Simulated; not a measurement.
The numbers below are computed, except where a source is named.
Coulomb parameter of the 5f shell of the nobelium ion No2+ in the model configuration [Rn] 5f13 6d1, as a second difference U = [E(n + 1) + E(n - 1) - 2 E(n)] / (1)^2 with all orbitals relaxed. "Bare": the charge of the atom changes with n. "Screened": the 6d shell takes up the change at fixed total charge, which measures U(5f,5f) + U(6d,6d) - 2 U(5f,6d). Code: a radial shooting solver on a logarithmic mesh with Libxc functionals. Model: Dirac Kohn-Sham, PBEsol, spin-unpolarised, spherical densities, finite nucleus; open shells are shared between the two j in proportion to 2j + 1; Fermi nuclear charge, rms radius 5.9 fm (estimated from 0.836 A^(1/3) + 0.57 fm).

case         configuration  E - E(n) (eV)
start        [Rn] 5f13 6d1          0.000
bare +1      [Rn] 5f14 6d1        -18.501
bare -1      [Rn] 5f12 6d1         33.388
screened +1      [Rn] 5f14         -9.415
screened -1  [Rn] 5f12 6d2         12.769

U(bare) = 14.888 eV, U(screened by 6d) = 3.354 eV.

Time and hardware: 5 timed runs behind this needed 0.16 to 0.19 s of wall time each (median 0.18 s), on one thread (processor not recorded).
